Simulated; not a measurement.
Values are calculated unless marked as measured or tabulated.
Lr, configuration [Rn] 5f14 7s2 7p1.

Code: a radial shooting solver on a logarithmic mesh with Libxc functionals. Model: scalar-relativistic Kohn-Sham, PBEsol, spin-polarised, spherical densities, point nucleus; open shells are filled with parallel spins first (spin-orbit coupling, left out, can overturn this in heavy ions); hard spherical wall at 20 bohr.

Energy parts (eV):
| part | energy |
|---|---|
| total | -1021531.92 |
| kinetic | 1279853.15 |
| electron-nucleus | -2658861.96 |
| Hartree | 373101.30 |
| exchange-correlation | -15624.41 |

Orbitals (lengths in bohr, moments of r in powers of bohr; r(90%) holds 90 % of the orbital's charge):
\begin{tabular}{lrrrrrr}
orbital & occ. & eigenvalue (eV) & <1/r> & r(90%) & <r^4> & <r> \\ \hline
1s up & 1 & -154305.1 & 154.8 & 0.0214 & 1.032e-07 & 0.01138 \\
1s down & 1 & -154305.1 & 154.8 & 0.0214 & 1.032e-07 & 0.01138 \\
2s up & 1 & -30193.33 & 36.46 & 0.0751 & 0.00001331 & 0.04777 \\
2s down & 1 & -30193.33 & 36.46 & 0.0751 & 0.00001331 & 0.04777 \\
2p up & 3 & -23826.17 & 27.98 & 0.0761 & 0.00001404 & 0.04634 \\
2p down & 3 & -23826.17 & 27.98 & 0.0761 & 0.00001404 & 0.04634 \\
3s up & 1 & -7887.269 & 13.22 & 0.182 & 0.0004696 & 0.1238 \\
3s down & 1 & -7887.268 & 13.22 & 0.182 & 0.0004696 & 0.1238 \\
3p up & 3 & -6166.525 & 10.89 & 0.196 & 0.0006263 & 0.1312 \\
3p down & 3 & -6166.523 & 10.89 & 0.196 & 0.0006263 & 0.1312 \\
3d up & 5 & -4948.996 & 9.951 & 0.186 & 0.0004933 & 0.1202 \\
3d down & 5 & -4948.995 & 9.951 & 0.186 & 0.0004933 & 0.1202 \\
4s up & 1 & -2137.419 & 5.787 & 0.379 & 0.009000 & 0.2654 \\
4s down & 1 & -2137.417 & 5.787 & 0.379 & 0.009000 & 0.2654 \\
4p up & 3 & -1579.340 & 4.887 & 0.420 & 0.01352 & 0.2918 \\
4p down & 3 & -1579.337 & 4.887 & 0.420 & 0.01352 & 0.2918 \\
4d up & 5 & -1115.395 & 4.401 & 0.444 & 0.01652 & 0.3013 \\
4d down & 5 & -1115.393 & 4.401 & 0.444 & 0.01652 & 0.3013 \\
4f up & 7 & -655.2334 & 4.059 & 0.443 & 0.01621 & 0.2898 \\
4f down & 7 & -655.2312 & 4.059 & 0.443 & 0.01621 & 0.2898 \\
5s up & 1 & -502.2735 & 2.697 & 0.752 & 0.1418 & 0.5341 \\
5s down & 1 & -502.2693 & 2.697 & 0.752 & 0.1418 & 0.5342 \\
5p up & 3 & -321.7306 & 2.261 & 0.866 & 0.2482 & 0.6104 \\
5p down & 3 & -321.7271 & 2.261 & 0.866 & 0.2482 & 0.6104 \\
5d up & 5 & -160.4764 & 1.903 & 1.02 & 0.4697 & 0.7021 \\
5d down & 5 & -160.4715 & 1.903 & 1.02 & 0.4696 & 0.7021 \\
6s up & 1 & -73.7449 & 1.142 & 1.66 & 3.371 & 1.170 \\
6s down & 1 & -73.7266 & 1.142 & 1.66 & 3.371 & 1.170 \\
6p up & 3 & -32.3797 & 0.8609 & 2.18 & 9.943 & 1.503 \\
6p down & 3 & -32.3610 & 0.8611 & 2.18 & 9.893 & 1.502 \\
5f up & 7 & -14.2926 & 1.346 & 1.57 & 3.100 & 0.9907 \\
5f down & 7 & -14.2806 & 1.346 & 1.57 & 3.070 & 0.9902 \\
7s up & 1 & -6.7421 & 0.3732 & 4.93 & 251.8 & 3.350 \\
7s down & 1 & -6.3560 & 0.3813 & 4.83 & 233.8 & 3.287 \\
6d up & 0 & -3.0661 & 0.4493 & 4.77 & 231.3 & 2.925 \\
6d down & 0 & -2.8118 & 0.4641 & 4.54 & 193.0 & 2.814 \\
7p up & 1 & -2.1167 & 0.2411 & 7.61 & 1448 & 5.103 \\
7p down & 0 & -1.5091 & 0.2422 & 7.67 & 1499 & 5.114 \\
6f up & 0 & 1.0574 & 0.08743 & 16.1 & 30920 & 12.31 \\
\end{tabular}

The highest occupied level is 7p up at -2.117 eV. The configuration is held as typed, so some empty levels lie below it. Spin moment in Bohr magnetons: 1. Summed over all electrons, <r^2> = 102.0 bohr^2, which gives a Langevin (diamagnetic) susceptibility term of -80.8 x 10^-6 cm^3/mol.

Run time: the run behind this needed 0.53 s of wall time on one thread (processor not recorded).
